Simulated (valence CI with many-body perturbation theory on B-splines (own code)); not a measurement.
# E1 transitions of Fl⁸²⁺

Level of theory: configuration interaction combined with many-body perturbation theory (CI+MBPT): four valence electrons over a frozen Dirac-Fock core [Ar] 3d10, a basis of 11 s, 11 p, 10 d, 8 f, 5 g, 2 h functions for each j, with the one-electron correlation potential Σ1, the two-electron term Σ2, the three-electron term Σ3, Breit, model QED; selected CI, second order for the rest, scaled by the run's own slope (own B-spline code, finite nucleus).

The last digits are not significant, and no measured levels were compared; by estimate large intervals hold to a few tenths of a per cent, small ones and those within an open d or f shell to about a per cent. Among the levels kept, up to 600 cm⁻¹ of a level comes from second order outside the variational space, and about a tenth of that is noise between levels of different J, which matters for small intervals. The list stops below the first excitations out of the core. The start configuration was taken from a lighter ion of the sequence.

Lines 151 to 200 of 600 in falling wavelength, among levels below 244.52 Ry, chosen from the strongest by gf and those to the six lowest levels. Wavelengths and rates use the calculated energies. Electric multipoles are in the length gauge with retardation, E1 and E2 with the static RPA response of the core. Weak lines are less certain than strong ones. Lines between different terms over intervals too small for the method are left out, as are lines whose strength nearly cancels. Where a level lies close to another of its J and parity, the split of strength between their lines is uncertain. The highest levels of a list are the least certain.

Levels are named by their leading jj configuration (3d3/2^4 stands for four electrons in 3d with j = 3/2), which in mixed levels can hold well under half, so a name can repeat and another be missing. Letters in brackets count levels of one name in rising energy.

```csv
λ vac (nm),Upper,Lower,A (s⁻¹),S (a.u.) with core polarisation,S without
3.290,(4s 4p1/2 4p3/2 4f7/2) J=3 [b],(4s 4p1/2 4p3/2 4d5/2) J=3 [a],7.95e+10,9.78e-03,1.01e-02
3.288,(4s 4p1/2 4p3/2 4f7/2) J=2 [b],(4s 4p1/2 4p3/2 4d5/2) J=1 [b],3.40e+11,2.98e-02,3.09e-02
3.285,(4s 4p1/2 4p3/2 4f7/2) J=2 [a],(4s 4p1/2 4p3/2 4d5/2) J=1 [a],5.38e+11,4.70e-02,4.87e-02
3.284,(4s 4p1/2 4p3/2 4f7/2) J=4 [b],(4s 4p1/2 4p3/2 4d5/2) J=4 [b],1.60e+11,2.52e-02,2.61e-02
3.281,(4s 4p1/2 4p3/2 4f7/2) J=5 [b],(4s 4p1/2 4p3/2 4d5/2) J=4 [b],3.19e+11,6.12e-02,6.33e-02
3.281,(4s 4p1/2 4p3/2 4f7/2) J=2 [c],(4s 4p1/2 4p3/2 4d5/2) J=1 [c],3.76e+11,3.28e-02,3.39e-02
3.276,(4s 4p1/2^2 4f7/2) J=3,(4s 4p1/2^2 4d5/2) J=2,7.31e+11,8.88e-02,9.18e-02
3.260,(4s 4p1/2 4p3/2 4f7/2) J=3 [c],(4s 4p1/2 4p3/2 4d5/2) J=2 [b],4.75e+11,5.69e-02,5.88e-02
3.258,(4s 4p1/2 4p3/2 4f7/2) J=3 [e],(4s 4p1/2 4p3/2 4d5/2) J=2 [c],4.06e+11,4.85e-02,5.01e-02
3.255,(4s 4p1/2 4p3/2 4f7/2) J=3 [a],(4s 4p1/2 4p3/2 4d5/2) J=2 [a],2.42e+11,2.88e-02,2.98e-02
3.252,(4s^2 4p1/2 4f7/2) J=3,(4s^2 4p1/2 4d5/2) J=3,6.61e+10,7.86e-03,8.15e-03
3.244,(4s 4p1/2 4p3/2 4f7/2) J=4 [b],(4s 4p1/2 4p3/2 4d5/2) J=3 [b],4.09e+11,6.20e-02,6.41e-02
3.244,(4s^2 4p1/2 4f7/2) J=4,(4s^2 4p1/2 4d5/2) J=3,7.42e+11,1.13e-01,1.16e-01
3.239,(4s 4p1/2 4p3/2 4f7/2) J=1,(4s 4p1/2 4p3/2 4d5/2) J=1 [b],1.67e+11,8.41e-03,8.70e-03
3.230,(4s^2 4p1/2 4f7/2) J=3,(4s^2 4p1/2 4d5/2) J=2,8.63e+11,1.00e-01,1.04e-01
3.215,(4s 4p1/2^2 4f7/2) J=4,(4s 4p1/2^2 4d5/2) J=3,6.75e+11,9.97e-02,1.03e-01
3.207,(4s 4p1/2 4p3/2 4f7/2) J=4 [c],(4s 4p1/2 4p3/2 4d5/2) J=4 [c],7.02e+10,1.03e-02,1.06e-02
3.205,(4s^2 4p3/2 4f7/2) J=3,(4s^2 4p3/2 4d5/2) J=2,7.42e+11,8.44e-02,8.73e-02
3.205,(4s 4p1/2 4p3/2 4f7/2) J=3 [b],(4s 4p1/2 4p3/2 4d5/2) J=2 [a],3.96e+11,4.51e-02,4.66e-02
3.205,(4s 4p1/2 4p3/2 4f7/2) J=5 [c],(4s 4p1/2 4p3/2 4d5/2) J=4 [c],4.54e+11,8.12e-02,8.39e-02
3.203,(4s 4p1/2 4p3/2 4f7/2) J=3 [c],(4s 4p1/2 4p3/2 4d5/2) J=3 [b],2.60e+11,2.96e-02,3.06e-02
3.197,(4s 4p1/2 4p3/2 4f7/2) J=2 [b],(4s 4p1/2 4p3/2 4d5/2) J=2 [b],3.95e+11,3.18e-02,3.30e-02
3.184,(4s 4p1/2 4p3/2 4f7/2) J=2 [c],(4s 4p1/2 4p3/2 4d5/2) J=1 [b],1.70e+11,1.35e-02,1.40e-02
3.175,(4s 4p1/2 4p3/2 4f7/2) J=4 [c],(4s 4p1/2 4p3/2 4d5/2) J=3 [c],2.27e+11,3.23e-02,3.34e-02
3.168,(4s 4p1/2 4p3/2 4f7/2) J=3 [d],(4s 4p1/2 4p3/2 4d5/2) J=3 [c],1.41e+11,1.55e-02,1.61e-02
3.156,(4s 4p1/2 4p3/2 4f7/2) J=4 [d],(4s 4p1/2 4p3/2 4d5/2) J=3 [c],6.53e+11,9.11e-02,9.43e-02
3.130,(4s 4p1/2 4p3/2 4f7/2) J=6,(4s 4p1/2 4p3/2 4d5/2) J=5,7.63e+11,1.50e-01,1.55e-01
3.122,(4s^2 4p3/2 4f7/2) J=5,(4s^2 4p3/2 4d5/2) J=4,9.91e+11,1.64e-01,1.69e-01
3.119,(4s 4p1/2 4p3/2 4f7/2) J=2 [a],(4s 4p1/2 4p3/2 4d5/2) J=2 [a],2.32e+11,1.74e-02,1.80e-02
3.118,(4s 4p1/2 4p3/2 4f7/2) J=4 [c],(4s 4p1/2 4p3/2 4d5/2) J=4 [b],1.08e+11,1.45e-02,1.50e-02
3.118,(4s 4p1/2 4p3/2 4f7/2) J=5 [a],(4s 4p1/2 4p3/2 4d5/2) J=4 [a],9.03e+11,1.49e-01,1.54e-01
3.116,(4s 4p1/2 4p3/2 4f7/2) J=5 [c],(4s 4p1/2 4p3/2 4d5/2) J=4 [b],3.43e+11,5.63e-02,5.82e-02
3.102,(4s^2 4p3/2 4f7/2) J=4,(4s^2 4p3/2 4d5/2) J=4,2.03e+11,2.69e-02,2.79e-02
3.093,(4s 4p1/2 4p3/2 4f7/2) J=5 [b],(4s 4p1/2 4p3/2 4d5/2) J=5,2.24e+11,3.59e-02,3.72e-02
3.088,(4s^2 4p3/2 4f7/2) J=2,(4s^2 4p3/2 4d5/2) J=2,2.97e+11,2.16e-02,2.23e-02
3.068,(4s 4p1/2 4p3/2 4f7/2) J=4 [a],(4s 4p1/2 4p3/2 4d5/2) J=4 [a],1.91e+11,2.45e-02,2.53e-02
3.064,(4s 4p1/2 4p3/2 4f7/2) J=4 [d],(4s 4p1/2 4p3/2 4d5/2) J=3 [b],9.32e+10,1.19e-02,1.23e-02
3.025,(4s 4p1/2 4p3/2 4f7/2) J=4 [c],(4s 4p1/2 4p3/2 4d5/2) J=3 [a],5.78e+10,7.10e-03,7.35e-03
3.010,(4s 4p1/2 4p3/2 4f7/2) J=3 [e],(4s 4p1/2 4p3/2 4d5/2) J=3 [b],7.29e+10,6.87e-03,7.11e-03
2.967,(4s 4p1/2^2 4d5/2) J=3,(4s^2 4p1/2 4d3/2) J=2,7.73e+08,6.97e-05,7.21e-05
2.866,(4s 4p1/2^2 4d5/2) J=2,(4s^2 4p1/2 4d3/2) J=2,1.91e+09,1.11e-04,1.16e-04
2.609,(4s 4p1/2 4p3/2 4d5/2) J=1 [a],(4s 4p1/2 4p3/2^2) J=1 [b],3.97e+11,1.04e-02,1.08e-02
2.599,(4s 4p1/2 4d5/2^2) J=4,(4s 4p1/2 4p3/2 4d5/2) J=3 [c],5.00e+11,3.90e-02,4.04e-02
2.590,(4s 4p1/2 4d3/2 4d5/2) J=3 [c],(4s 4p1/2 4p3/2 4d3/2) J=2 [d],1.22e+11,7.32e-03,7.59e-03
2.588,(4s 4p1/2 4p3/2 4d5/2) J=1 [a],(4s 4p1/2 4p3/2^2) J=1 [a],2.30e+11,5.90e-03,6.11e-03
2.580,(4s 4p1/2 4d3/2 4d5/2) J=4 [a],(4s 4p1/2 4p3/2 4d3/2) J=4,2.00e+11,1.53e-02,1.58e-02
2.580,(4s 4p1/2 4d3/2 4d5/2) J=3 [b],(4s 4p1/2 4p3/2 4d3/2) J=3 [c],4.44e+11,2.63e-02,2.73e-02
2.572,(4s 4p1/2 4d3/2 4d5/2) J=4 [b],(4s 4p1/2 4p3/2 4d3/2) J=3 [b],3.24e+11,2.45e-02,2.54e-02
2.569,(4s 4p1/2 4p3/2 4d5/2) J=2 [b],(4s 4p1/2 4p3/2^2) J=2 [b],9.02e+11,3.77e-02,3.91e-02
2.565,(4s 4p1/2 4p3/2 4d5/2) J=2 [b],(4s 4p1/2 4p3/2^2) J=1 [a],2.57e+11,1.07e-02,1.11e-02
```

The run behind this took 1.7 min of wall time on one thread of Intel Xeon 6975P-C (Granite Rapids). The host was shared with other jobs, which can slow a run.
